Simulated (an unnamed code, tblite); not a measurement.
Cost and result up the ladder for trans-NiMe2(CO)2 (C₄H₆NiO₂) (13 atoms). Charge 0, multiplicity 1. Geometry: PBE0-D4/def2-SVP.

```
atom    x (Å)    y (Å)    z (Å)
 Ni1  -0.0003  -0.0033  -0.0050
  C2   0.6161  -1.5398  -1.0957
  H3   1.7084  -1.5618  -1.2286
  H4   0.1547  -1.4301  -2.0927
  H5   0.3122  -2.5155  -0.6879
  C6   1.3582   0.9694  -0.5885
  O7   2.2301   1.5997  -0.9511
  C8  -0.6241   1.5374   1.0794
  H9  -0.1383   1.4616   2.0677
 H10  -1.7132   1.5389   1.2375
 H11  -0.3521   2.5103   0.6429
 C12  -1.3451  -0.9735   0.6094
 O13  -2.2068  -1.5934   1.0126
```

The unnamed code on 4 threads of Arm Neoverse N1 on a shared host; xTB runs through tblite. Times are rough, summed over both states, and most runs start from the orbitals of an earlier one. PBE0-D4/def2-TZVP serves as the yardstick here, not as an exact answer. The other state is a doublet.

The xTB rows come from tblite. HOMO above LUMO, or a gap near zero within one spin, warns that the state may not be the lowest or that an electron is smeared out.

Run but left out: HF/def2-SVP, MP2/def2-SVP, CCSD/def2-SVP, CCSD(T)/def2-SVP (singlet: restricted singlet, unstable towards broken spin symmetry).

Raw xTB energies of ions are shifted by several eV.

| level | functions | wall time |
| --- | --- | --- |
| GFN2-xTB | 39 | – |
| GFN1-xTB | 45 | – |
| PBE0-D4/def2-TZVP | 267 | 35 s |
| PBE-D4/def2-TZVP | 267 | 37 s |
| r2SCAN-D4/def2-TZVP (with forces) | 267 | 42 s |

(1) Estimate what each level gives for the vertical IE (eV).

## Answers

(1) 
```
                            level  vertical IE (eV)  difference from PBE0-D4/def2-TZVP (eV)                                     remarks
                         GFN2-xTB             13.28                                    4.47                                           –
                         GFN1-xTB             14.60                                    5.79                                           –
                PBE0-D4/def2-TZVP              8.81                                    0.00                                           –
                 PBE-D4/def2-TZVP              8.88                                    0.07  gap within one spin near zero (+1 doublet)
r2SCAN-D4/def2-TZVP (with forces)              8.83                                    0.02                                           –
```
